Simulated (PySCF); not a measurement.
Molecule: `InChI=1S/4H2O.Zn/h4*1H2;/q;;;;+2/p-4`.

Geometry (Å), atoms numbered from 1 in this order:
```xyz
9

O     0.2510    1.7634   -1.5721
Zn    0.1816    0.1930   -0.3954
O    -1.2327    0.5054    1.0343
O    -0.3510   -1.6764   -0.9415
O     1.6922   -0.3654    0.8161
H    -0.3810    2.2429   -1.0195
H    -0.5334    0.2172    1.6410
H    -0.9957   -1.6032   -0.2212
H     1.3961   -1.2650    0.6080
```

Total charge -2.

Geometry PBE0-D3(BJ)/def2-SVP throughout; GIAO in PySCF, gas phase, one conformer, non-relativistic; equivalent atoms averaged; basis pcSseg-2.

Question: How do the absolute shieldings σ depend on the functional? (ppm; last column core-seconds on shared hosts with different chips, so compare them loosely)

Answer: 
```
functional                    kind  O1/O3/O4/O5     Zn2  H6/H7/H8/H9  core-s
        HF            Hartree–Fock        347.2  1797.9        34.24      20
       LDA                     LDA        319.0  1447.8        33.33      39
       PBE                     GGA        320.8  1498.4        34.11      48
      BLYP                     GGA        319.4  1504.1        34.28      44
      BP86                     GGA        318.6  1493.2        34.12      44
      OPBE                     GGA        327.3  1568.8        34.34      42
       KT2                     GGA        316.7  1533.8        34.34      44
       KT3                     GGA        322.5  1590.7        34.66      42
     B97-D                     GGA        322.2  1556.9        34.28      42
     B3LYP           global hybrid        327.8  1576.1        34.22      30
      PBE0           global hybrid        331.1  1591.0        34.13      29
  mPW1PW91           global hybrid        330.1  1592.0        34.16      29
      WP04           global hybrid        321.0  1683.6        34.49      53
     B97-2           global hybrid        330.1  1611.2        34.25      50
 BHandHLYP           global hybrid        337.1  1669.5        34.16      46
 CAM-B3LYP  range-separated hybrid        334.1  1583.3        34.00      72
   wB97X-D  range-separated hybrid        332.0  1589.0        34.08      70
   LC-wPBE  range-separated hybrid        340.0  1572.6        33.94      92
```

Question: Which nucleus moves most, in ppm?

Answer: Zn2 (Zn bonded to 4 O): from 1447.8 ppm with LDA to 1797.9 ppm with HF. The smallest spread is 1.32 ppm, at H6/H7/H8/H9.

Hardware for the timed runs behind this: one thread of Arm Neoverse V1 or Intel Xeon Platinum 8259CL (where recorded). Some machines were shared with other jobs.
